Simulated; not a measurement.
The hassium ion Hs3+, configuration [Rn] 5f14 6d4 7s0.75 7p0.25 (fractional occupations, a model configuration).

Calculated with a radial shooting solver on a logarithmic mesh with Libxc functionals: Dirac Kohn-Sham, BLYP, spin-unpolarised, spherical densities, point nucleus; open shells are shared between the two j in proportion to 2j + 1.

Energy parts (Ry):
total: -85928.8651
kinetic: 120034.9927
electron-nucleus: -235386.7841
Hartree: 30733.7389
exchange-correlation: -1310.8126

Orbitals (lengths in bohr, moments of r in powers of bohr):
| orbital | occ. | eigenvalue (Ry) | <r> |
|---|---|---|---|
| 1s1/2 | 2 | -12828.60 | 0.01044 |
| 2s1/2 | 2 | -2562.671 | 0.04296 |
| 2p1/2 | 2 | -2479.766 | 0.03382 |
| 2p3/2 | 4 | -1827.909 | 0.04655 |
| 3s1/2 | 2 | -680.3740 | 0.1134 |
| 3p1/2 | 2 | -643.5158 | 0.1055 |
| 3p3/2 | 4 | -487.1437 | 0.1282 |
| 3d3/2 | 4 | -434.2476 | 0.1095 |
| 3d5/2 | 6 | -406.4518 | 0.1158 |
| 4s1/2 | 2 | -191.4810 | 0.2439 |
| 4p1/2 | 2 | -174.3039 | 0.2403 |
| 4p3/2 | 4 | -130.4208 | 0.2823 |
| 4d3/2 | 4 | -104.9947 | 0.2742 |
| 4d5/2 | 6 | -97.67667 | 0.2856 |
| 4f5/2 | 6 | -64.22614 | 0.2655 |
| 4f7/2 | 8 | -62.10757 | 0.2709 |
| 5s1/2 | 2 | -49.22520 | 0.4866 |
| 5p1/2 | 2 | -41.85685 | 0.4977 |
| 5p3/2 | 4 | -29.68354 | 0.5824 |
| 5d3/2 | 4 | -19.32645 | 0.6225 |
| 5d5/2 | 6 | -17.57951 | 0.6491 |
| 6s1/2 | 2 | -10.04710 | 1.023 |
| 6p1/2 | 2 | -7.58924 | 1.107 |
| 5f5/2 | 6 | -5.63933 | 0.7917 |
| 5f7/2 | 8 | -5.30852 | 0.8120 |
| 6p3/2 | 4 | -5.29878 | 1.344 |
| 6d3/2 | 1.6 | -2.62473 | 1.756 |
| 7s1/2 | 0.75 | -2.48293 | 2.378 |
| 6d5/2 | 2.4 | -2.44074 | 1.854 |
| 7p1/2 | 0.0833333 | -1.90692 | 2.732 |
| 7p3/2 | 0.166667 | -1.56587 | 3.229 |

The highest occupied level is 7p3/2 at -21.305 eV. Summed over all electrons, <r^2> = 56.34 bohr^2, which gives a Langevin (diamagnetic) susceptibility term of -44.6 x 10^-6 cm^3/mol.

Time and hardware: the run behind this took 0.33 s of wall time on one thread (processor not recorded).
